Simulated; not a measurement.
Bh3+, configuration [Rn] 5f14 6d4. All-electron calculation, Dirac Kohn-Sham, PBE, spin-unpolarised, spherical densities, point nucleus; open shells fill j = l - 1/2 first. Program: a radial shooting solver on a logarithmic mesh with Libxc functionals.

Spin-orbit splittings of the eigenvalues, e(l+1/2) - e(l-1/2), with zeta = 2 splitting/(2l+1) and mean radii in bohr:

| shell | occ. | splitting (eV) | zeta (eV) | <r> j=l-1/2 | <r> j=l+1/2 |
|---|---|---|---|---|---|
| 2p | 6 | 8421 | 5614 | 0.03450 | 0.04706 |
| 3p | 6 | 2016 | 1344 | 0.1074 | 0.1297 |
| 3d | 10 | 362.1 | 144.9 | 0.1109 | 0.1171 |
| 4p | 6 | 563.5 | 375.7 | 0.2445 | 0.2860 |
| 4d | 10 | 94.82 | 37.93 | 0.2781 | 0.2894 |
| 4f | 14 | 27.33 | 7.809 | 0.2696 | 0.2749 |
| 5p | 6 | 154.8 | 103.2 | 0.5077 | 0.5920 |
| 5d | 10 | 22.32 | 8.928 | 0.6346 | 0.6614 |
| 5f | 14 | 4.084 | 1.167 | 0.8210 | 0.8430 |
| 6p | 6 | 27.94 | 18.63 | 1.144 | 1.390 |
| 6d | 4 | 2.097 | 0.8388 | 1.860 | 1.965 |

The run behind this needed 0.22 s on one thread of Arm Neoverse V2. The host was shared with other jobs, which can slow a run.
